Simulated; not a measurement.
Species: Re25+. Configuration: [Kr] 4d10 4f4.

Method: scalar-relativistic Kohn-Sham, exchange-only PBE, spin-polarised, spherical densities, finite nucleus; open shells are filled with parallel spins first (spin-orbit coupling, left out, can overturn this in heavy ions); Fermi nuclear charge, rms radius 5.3698 fm; computed with a radial shooting solver on a logarithmic mesh with Libxc functionals.

Energy parts (hartree):
| part | energy |
|---|---|
| total | -16410.9897 |
| kinetic | 18160.8442 |
| electron-nucleus | -39134.8339 |
| Hartree | 4859.3873 |
| exchange | -296.3873 |

Orbitals (lengths in bohr, moments of r in powers of bohr; <r^-3> diverges for s and p1/2; r(max) is where P^2 peaks):
orbital  occ.  eigenvalue (hartree)  <r^-3>   r(max)      <r>
1s down     1             -2661.495       -  0.01124  0.01804
1s up       1             -2661.495       -  0.01124  0.01804
2s up       1             -485.4275       -  0.06454  0.07624
2s down     1             -485.4226       -  0.06454  0.07624
2p up       3             -427.3914   20790  0.05303  0.06836
2p down     3             -427.3878   20790  0.05303  0.06836
3s up       1             -134.7969       -   0.1820   0.1972
3s down     1             -134.6371       -   0.1819   0.1970
3p up       3             -117.6668    4678   0.1803   0.1975
3p down     3             -117.5058    4690   0.1802   0.1973
3d up       5             -98.24814   596.3   0.1469   0.1789
3d down     5             -98.12592   597.8   0.1468   0.1786
4s up       1             -49.21294       -   0.4046   0.4233
4s down     1             -48.95594       -   0.4048   0.4238
4p up       3             -43.29442    1246   0.4213   0.4430
4p down     3             -43.04885    1240   0.4215   0.4436
4d up       5             -35.97211   146.8   0.4235   0.4547
4d down     5             -35.72978   145.8   0.4239   0.4556
4f up       4             -28.01288   32.16   0.3710   0.4456
4f down     0             -27.74654   32.00   0.3720   0.4472
5s up       0             -24.42169       -   0.7936   0.7981
5s down     0             -24.30088       -   0.7958   0.8002
5p up       0             -22.11820   419.8   0.8415   0.8439
5p down     0             -22.00792   416.1   0.8437   0.8460
5d up       0             -19.15141   49.69   0.8969   0.8979
5d down     0             -19.04822   49.29   0.8993   0.9004
5f up       0             -16.01864   11.03   0.9474   0.9503
5f down     0             -15.91644   11.00   0.9508   0.9537

The highest occupied level is 4f up at -762.27 eV. The density falls to 0.001 e/bohr^3 at r = 1.32 bohr. Summed over all electrons, <r^2> = 5.808 bohr^2, which gives a Langevin (diamagnetic) susceptibility term of -4.6 x 10^-6 cm^3/mol. The electron density at the nucleus is 1.648e+06 e/bohr^3 (large components only). For comparison, the ionisation energy in NIST's Atomic Spectra Database is 810 eV (theoretical). In exact Kohn-Sham theory the highest level is minus the ionisation energy, but local and semilocal functionals leave it too shallow, through self-interaction and a potential that decays too fast; potentials with the right tail come closer.

Time and hardware: the run behind this took 0.28 s (wall time) on one thread (processor not recorded).
